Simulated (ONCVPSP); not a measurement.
**Before and after: ONCV potential for At (Z = 85)**

```json
{
 "Element": "At",
 "Generator": "ONCVPSP 4.0.1",
 "Type": "optimised norm-conserving Vanderbilt (ONCV)",
 "Functional": "LDA (Perdew-Wang 92)",
 "Relativity": "scalar-relativistic",
 "Frozen core": "[Xe] 4f14",
 "Valence charge": "17",
 "Reference configuration": "5d10 6s2 6p5",
 "Partial waves": "6s: rc 1.85 bohr, ncon 4, nbas 8, qcut 3 1/bohr, 2 projectors, debl 2.1 Ha; 6p: rc 1.75 bohr, ncon 4, nbas 8, qcut 3.8 1/bohr, 2 projectors, debl 1.4 Ha; 5d: rc 1.25 bohr, ncon 3, nbas 7, qcut 8.7 1/bohr, 2 projectors, debl 0.4 Ha",
 "Local potential": "polynomial inside 0.85 bohr (lpopt 3, dvloc0 1 Ha)",
 "Core correction": "polynomial model core, fcfact 0.2"
}
```

In the d channel the program set the typed energies aside and used -1.460, 0.250 Ha.

All-electron outer shells of the reference configuration (LDA (PZ), scalar-relativistic, ld1.x):

| shell | level (eV) | outermost node (bohr) | outermost maximum (bohr) |
| --- | --- | --- | --- |
| 5s | -186.73 | 0.43 | 0.74 |
| 5p | -116.90 | 0.46 | 0.81 |
| 5d | -39.73 | 0.49 | 0.97 |
| 6s | -19.66 | 0.93 | 1.70 |
| 6p | -6.85 | 1.07 | 2.16 |

Change: p: rc 2.26.

Cutoffs: the cutoffs (Ha) at which the residual kinetic energy of the hardest occupied pseudo-wave falls to 1 and 0.1 mHa per electron; they do not see the model core or the augmentation charge, which bear on the density cutoff. Errors are all-electron minus pseudo energies relative to the spin-unpolarised reference configuration.

Q: How do hardness, ghosts and transferability respond?

A: The potential gets softer (43 Ha and 66 Ha → 43 Ha and 52 Ha); both files keep a bound ghost (p, s); of the 4 tests that both files solve, the error grows in 0 and shrinks in 1 by more than 15 % and 0.3 meV (median size 22.4 → 22.5 meV). A larger radius leaves more room for a smooth pseudo-wave, so fewer plane waves are needed.

```csv
quantity,base,changed
"cutoff, loose",43 Ha,43 Ha
"cutoff, tight",66 Ha,52 Ha
loose cutoff by channel,"s 43 Ha, p 35 Ha, d 30 Ha","s 43 Ha, p 6.9 Ha, d 30 Ha"
bound ghosts,"s, p","s, p"
GHOST(+) flags under 300 eV,s at 109.3 eV,s at 109.3 eV
"error for 5d10 6s2 6p4, meV [ΔE 10.69 eV]",-5.4,-5.4
"error for 5d10 6s2 6p3, meV [ΔE 29.64 eV]",-15,-15
"error for 5d10 6s2 6p2, meV [ΔE 57.59 eV]",-29,-30
"error for 5d9 6s2 6p6, meV [ΔE 34.71 eV]",-258,-213
s: phases at 1.88 bohr within 0.05 rad from the reference energy up to (Ha; the scan ends near 5),3.5,3.5
d: phases at 1.27 bohr within 0.05 rad from the reference energy up to (Ha; the scan ends near 5),to the end of the scan,to the end of the scan
"rms error of d²Exc/dni dnj with the model core, mHa",1.26,1.26
```

 A true bound ghost makes a file unfit for plane-wave use even where its test errors are small: the radial tests pick states by their node count and pass the ghost by.

Run times: two timed runs behind this took 4 s of wall time each, on one thread (processor not recorded).
